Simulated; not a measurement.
`CC(C)BO` and `BNC(C)C` differ in one atom or group.

PBE0-D4/def2-TZVP geometries, multiplicity 1. Each molecule was computed in one conformer, which needn't be the lowest.

```csv
property,`CC(C)BO`
HOMO–LUMO gap (PBE0/def2-TZVPP) / eV,8.16
"ideal-gas entropy at 298 K and 1 bar (rigid rotor, harmonic PBE0-D4/def2-TZVP) / J/(mol·K)",338
HOMO energy (B3LYP/def2-TZVPP) / eV,-7.85
LUMO energy (B3LYP/def2-TZVPP) / eV,-0.12
zero-point energy (PBE0-D4/def2-TZVP) / kJ/mol,318.9
HOMO–LUMO gap (PBE/def2-TZVPP) / eV,5.75
```

Q: Give the same properties after the change, and the shifts. (Best estimate.)

A: the program gave:
```tsv
property	`BNC(C)C`	shift
HOMO–LUMO gap (PBE0/def2-TZVPP) / eV	8.10	-0.06
ideal-gas entropy at 298 K and 1 bar (rigid rotor, harmonic PBE0-D4/def2-TZVP) / J/(mol·K)	329	-9
HOMO energy (B3LYP/def2-TZVPP) / eV	-7.60	0.25
LUMO energy (B3LYP/def2-TZVPP) / eV	0.03	0.15
zero-point energy (PBE0-D4/def2-TZVP) / kJ/mol	349.7	30.8
HOMO–LUMO gap (PBE/def2-TZVPP) / eV	5.90	0.15
```

With PBE0 the HOMO rises by 0.19 eV and the LUMO rises by 0.14 eV, so the gap narrows by about 0.05 eV. PBE moves the HOMO by 0.06 eV and ωB97M-V by 0.15 eV. The zero-point energy changes by 30.8 kJ/mol with +3 modes. Modes under 60 cm⁻¹, often nearly free rotors, make the harmonic entropy too high.

B3LYP here is the variant with VWN-RPA as its local correlation; programs differ in this.

Positive LUMOs are unbound, so they and the gaps depend on the basis.

Wall times of runs on species here (14 to 15 atoms): PBE0-D4/def2-TZVPP single point (2 runs), 2.7 to 3.2 s each; B97M-V/def2-TZVPP single point (2 runs), 8.5 to 10 s each; wB97M-V/def2-TZVPP single point (2 runs), 11 to 13 s each; PBE0-D4/def2-TZVP relaxation (2 runs), 14 to 48 s each; PBE0-D4/def2-TZVP vibrational analysis (2 runs), 2.9 to 3.2 min each. They ran on 4 threads of Arm Neoverse V1 or Arm Neoverse V2. The hosts were shared with other jobs. The program was a development build.
